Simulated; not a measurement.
# A family of molecules: the HOMO–LUMO gap

One atom is swapped for its congeners: C9H15Al `C=C[CH2][Al]([CH2]C=C)[CH2]C=C`; C9H15Ga `C=C[CH2][Ga]([CH2]C=C)[CH2]C=C`; C9H15In `C=C[CH2][In]([CH2]C=C)[CH2]C=C`. All are singlets with charge 0.

Shapes, held fixed at every level: PBE0-D4/def2-TZVP. Flexible molecules stand in one conformer, not always the lowest. Programs: an electronic-structure code. Values in eV.

| level | C9H15Al | C9H15Ga | C9H15In |
| --- | --- | --- | --- |
| r2SCAN-D4/def2-TZVPP | 3.86 | 4.33 | 3.55 |
| B3LYP-D4/def2-TZVPP | 5.06 | 5.43 | 4.49 |
| PBE0-D4/def2-TZVPP | 5.46 | 5.86 | 4.93 |
| r2SCAN0-D4/def2-TZVPP | 5.66 | 6.08 | 5.14 |
| wB97M-V/def2-TZVPP | 9.49 | 9.74 | 8.42 |
| wB97X-V/def2-TZVPP | 9.75 | 10.04 | 8.81 |

At wB97X-V/def2-TZVPP the HOMO–LUMO gap isn't monotonic: it is largest for Ga and smallest for In (10.04 and 8.81 eV). Every level shows the same order. For atoms past krypton def2 sets carry core potentials with scalar relativity. Relativity is left out for Ga unless named. Orbital gaps aren't excitation energies, and the LUMO depends on the basis.

Timing: 18 timed runs behind this (inputs of 25 atoms) took 2.7 to 7.5 s of wall time each (median 3.8 s), on one NVIDIA H100 GPU, with 4 threads of AMD EPYC 7R13. The hosts and some GPUs were shared, and the program was a development build.
